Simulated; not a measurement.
A set of 12 reactions (germylene extrusion), with CCSD(T)/CBS values in kJ/mol:

```
                                                        reaction     ΔE
                    `[NH2][GeH]([OH])[F]` → `[NH2][Ge][F]` + H₂O   78.0
                       `FC(F)=[CH][GeH3]` → `C=C(F)F` + `[GeH2]`  163.2
            `[CH3][Ge]([NH2])([F])[Cl]` → `CF` + `[NH2][Ge][Cl]`  205.3
`[OH][Ge]([OH])([SiH3])[GeH3]` → `[OH][Ge][OH]` + `[SiH3][GeH3]`   58.2
                `[F][Ge]([Cl])([Cl])[I]` → `ClI` + `[F][Ge][Cl]`  253.4
                                `C[CH2][GeH3]` → `CC` + `[GeH2]`  151.9
                `[F][Ge]([Cl])([Cl])[I]` → `[Cl][Ge][Cl]` + `FI`  333.9
                         `[OH][GeH2][GeH3]` → GeH₄ + `[OH][GeH]`  125.2
                  `C#C[O][GeH2][SiH3]` → `C#CO[SiH3]` + `[GeH2]`  135.7
                  `C[CH2][GeH]([OH])[OH]` → `C[CH2][GeH]` + `OO`  585.9
                 `C[CH2][GeH]([OH])[OH]` → `CC` + `[OH][Ge][OH]`   30.6
                `C[CH2][GeH]([OH])[OH]` → `C[CH2][Ge][OH]` + H₂O  140.2
```

Program: an electronic-structure code. Geometries: PBE0-D4/def2-TZVP. ΔE: electronic, gas phase. CCSD(T)/CBS adds triple-zeta CCSD(T) − MP2 to the extrapolated MP2 energy (def2 sets, frozen cores). This one scheme is used for every species. DFT in def2-TZVPP. B3LYP here is the variant with VWN-RPA as its local correlation; programs differ in this. Elements past krypton have def2 core potentials. For Ge, I outer-core shells are correlated without core-valence functions, which leaves a few kJ/mol of doubt a bond. Scalar relativity is left out up to krypton. Each species was taken in one conformer, which may not be the lowest.

Problem. Give the mean, mean absolute and largest difference (level minus CCSD(T)/CBS, kJ/mol) for: r2SCAN-D4, PBE0-D4, B3LYP-D4, ωB97M-V, B2PLYP, PBE, PBE0, B3LYP, HF/def2-TZVPP, SCS-MP2/def2-TZVPP, CCSD(T)/def2-TZVPP, MP2/def2-QZVPP, SCS-MP2/def2-QZVPP, MP2/CBS(def2). (An estimate is asked.)

Solution. The program gave:
| level | mean | mean absolute | largest |
| --- | --- | --- | --- |
| r2SCAN-D4 | 9.3 | 9.3 | 20.5 |
| PBE0-D4 | 4.7 | 7.5 | 17.9 |
| B3LYP-D4 | -20.8 | 20.8 | -32.5 |
| ωB97M-V | -9.0 | 9.0 | -17.0 |
| B2PLYP | -10.6 | 10.6 | -19.0 |
| PBE | -21.9 | 22.8 | -49.0 |
| PBE0 | -2.8 | 5.1 | -20.7 |
| B3LYP | -34.3 | 34.3 | -47.2 |
| HF/def2-TZVPP | -8.7 | 18.3 | -42.9 |
| SCS-MP2/def2-TZVPP | 12.9 | 12.9 | 30.0 |
| CCSD(T)/def2-TZVPP | 10.9 | 10.9 | 22.4 |
| MP2/def2-QZVPP | 20.7 | 20.7 | 38.6 |
| SCS-MP2/def2-QZVPP | 7.5 | 7.9 | 18.4 |
| MP2/CBS(def2) | 16.8 | 16.8 | 36.4 |

The largest T1 diagnostic in the set is 0.016, for `[OH][GeH]` (customary mark 0.02).

CCSD(T)/CBS is a level of theory with its own doubt, and the functionals carry their triple-zeta basis error, so these figures describe this set and don't rank the functionals.

Wall-clock times of runs on species here (2 to 13 atoms): PBE0-D4/def2-TZVPP single point (28 runs), 0.2 to 6.5 s each on 2 to 4 threads, plus one NVIDIA H100 GPU for 2 of the runs; B97M-V/def2-TZVPP single point (25 runs), 0.55 to 19 s each on 2 to 4 threads; CCSD(T)/def2-QZVPP single point (11 runs), 1.4 s to 4.8 min each on 2 to 4 threads, plus one NVIDIA H100 GPU for 3 of the runs; PBE0-D4/def2-TZVP vibrational analysis (25 runs), 0.8 s to 5 min each on 2 to 4 threads, plus one NVIDIA H100 GPU for one of the runs. They ran on various AMD EPYC, Arm Neoverse and Intel Xeon processors (where recorded). Some hosts and some GPUs were shared with other jobs. The program was a development build.
